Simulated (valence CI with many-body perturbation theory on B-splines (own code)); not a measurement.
**Level structure of Og⁶⁸⁺**

Level of theory: valence CI with perturbative core correlation (CI+MBPT): four valence electrons over a frozen Dirac-Fock core [Kr] 4d10, a basis of 7 s, 7 p, 7 d, 7 f, 4 g, 2 h functions for each j, with the one-electron correlation potential Σ1 (screened to all orders), the two-electron term Σ2, the three-electron term Σ3, Breit, model QED; selected single and double excitations, second order for the rest, scaled by the run's own slope (own B-spline code, finite nucleus).

The last digits are not significant, and no measured levels were compared; by estimate large intervals hold to a few tenths of a per cent, small ones and those within an open d or f shell to about a per cent. The list stops below the first excitations out of the core. The start configuration was taken from a lighter ion of the sequence.

Levels 46 to 90 of 107, with energies above the lowest level, (4f5/2^4) J=4. "Leading %" is the weight of the configuration and term that name the level; weights of strongly mixed levels are sums over their largest components and can fall short. In the jj column 3d3/2^4 stands for four electrons in 3d with j = 3/2. Lifetimes count E1, E2, E3, M1 and M2 decay at the calculated energies, and are blank where another channel may lead or the interval is too uncertain; long ones can be off by a factor of two.

```csv
No.,Configuration,Term,J,E (eV),Leading %,Lifetime,Leading jj,Second component
46,4f4,5D,2,133.58,57,336 ns,4f5/2^2 4f7/2^2 (98 %),14 % 4f4 1D
47,4f4,3F,3,134.50,47,598 ns,4f5/2^2 4f7/2^2 (97 %),24 % 4f4 3G
48,4f4,3H,5,134.54,30,734 ns,4f5/2^2 4f7/2^2 (95 %),21 % 4f4 3G
49,4f4,3G,4,134.63,50,932 ns,4f5/2^2 4f7/2^2 (99 %),27 % 4f4 3H
50,4f4,1L,8,135.16,54,,4f5/2^2 4f7/2^2 (100 %),42 % 4f4 3K
51,4f4,3G,3,135.85,35,1.14 μs,4f5/2^2 4f7/2^2 (98 %),20 % 4f4 1F
52,4f4,3K,7,137.47,52,1.02 μs,4f5/2^2 4f7/2^2 (100 %),45 % 4f4 3I
53,4f4,5D,0,137.69,58,232 ns,4f5/2^2 4f7/2^2 (98 %),30 % 4f4 1S
54,4f4,3H,5,141.37,39,814 ns,4f5/2^2 4f7/2^2 (97 %),29 % 4f4 3I
55,4f4,1I,6,142.17,52,,4f5/2^2 4f7/2^2 (98 %),28 % 4f4 3I
56,4f4,3G,3,142.68,45,507 ns,4f5/2^2 4f7/2^2 (98 %),26 % 4f4 3D
57,4f4,3G,4,143.85,29,1.01 μs,4f5/2^2 4f7/2^2 (98 %),27 % 4f4 3F
58,4f4,3P,2,143.94,32,,4f5/2^2 4f7/2^2 (97 %),28 % 4f4 3F
59,4f4,3P,1,146.89,43,460 ns,4f5/2^2 4f7/2^2 (97 %),43 % 4f4 3D
60,4f4,3H,4,152.35,50,509 ns,4f5/2^2 4f7/2^2 (96 %),19 % 4f4 1G
61,4f4,3F,2,154.27,55,378 ns,4f5/2^2 4f7/2^2 (96 %),31 % 4f4 3P
62,4f4,3H,6,156.23,69,1.01 μs,4f5/2^2 4f7/2^2 (97 %),19 % 4f4 1I
63,4f4,1G,4,161.86,50,,4f5/2^2 4f7/2^2 (95 %),29 % 4f4 3F
64,4f4,5I,7,169.93,48,188 ns,4f5/2 4f7/2^3 (99 %),42 % 4f4 3K
65,4f4,5I,8,172.70,47,265 ns,4f5/2 4f7/2^3 (98 %),24 % 4f4 1L
66,4f4,1D,2,174.51,46,,4f5/2^2 4f7/2^2 (88 %),23 % 4f4 3D
67,4f4,3L,9,178.71,74,446 ns,4f5/2 4f7/2^3 (100 %),26 % 4f4 3M
68,4f4,3G,4,179.10,40,196 ns,4f5/2 4f7/2^3 (98 %),24 % 4f4 3H
69,4f4,5F,5,179.32,28,207 ns,4f5/2 4f7/2^3 (98 %),20 % 4f4 3I
70,4f4,3D,1,180.27,56,221 ns,4f5/2 4f7/2^3 (100 %),26 % 4f4 3P
71,4f4,3H,6,180.40,58,332 ns,4f5/2 4f7/2^3 (96 %),13 % 4f4 3I
72,4f4,3F,3,180.50,38,255 ns,4f5/2 4f7/2^3 (99 %),36 % 4f4 3D
73,4f4,3P,2,180.86,33,252 ns,4f5/2 4f7/2^3 (96 %),31 % 4f4 3F
74,4f4,3I,7,183.73,52,434 ns,4f5/2 4f7/2^3 (99 %),32 % 4f4 1K
75,4f4,3M,10,183.96,63,476 ns,4f5/2 4f7/2^3 (99 %),37 % 4f4 1N
76,4f4,3P,0,185.34,56,1.27 μs,4f5/2^2 4f7/2^2 (84 %),43 % 4f4 1S
77,4f4,1G,4,186.13,42,300 ns,4f5/2 4f7/2^3 (98 %),20 % 4f4 3F
78,4f4,3H,5,186.82,29,221 ns,4f5/2 4f7/2^3 (96 %),27 % 4f4 5G
79,4f4,3F,3,187.43,41,189 ns,4f5/2 4f7/2^3 (98 %),32 % 4f4 3G
80,4f4,3H,6,188.23,29,340 ns,4f5/2 4f7/2^3 (99 %),28 % 4f4 1I
81,4f4,3G,5,189.01,48,348 ns,4f5/2 4f7/2^3 (98 %),30 % 4f4 3H
82,4f4,1I,6,189.22,30,355 ns,4f5/2 4f7/2^3 (97 %),27 % 4f4 3H
83,4f4,1D,2,190.20,57,410 ns,4f5/2 4f7/2^3 (96 %),18 % 4f4 3F
84,4f4,3H,4,190.29,31,289 ns,4f5/2 4f7/2^3 (98 %),27 % 4f4 1G
85,4f4,3F,3,191.83,40,237 ns,4f5/2 4f7/2^3 (98 %),31 % 4f4 5D
86,4f4,3K,8,192.80,50,462 ns,4f5/2 4f7/2^3 (99 %),43 % 4f4 1L
87,4f4,3I,7,195.45,53,429 ns,4f5/2 4f7/2^3 (99 %),31 % 4f4 3K
88,4f4,3H,4,197.90,43,311 ns,4f5/2 4f7/2^3 (94 %),31 % 4f4 3F
89,4f4,3F,2,199.91,46,258 ns,4f5/2 4f7/2^3 (97 %),32 % 4f4 3P
90,4f4,3D,1,200.29,39,188 ns,4f5/2 4f7/2^3 (98 %),35 % 4f4 3P
```

Where two levels of one J and parity lie close, their mixing, g and order are uncertain.

Timing: the run behind this needed 82 s on one thread of Intel Xeon at 2.3 GHz. The host was shared, so the time is rough.
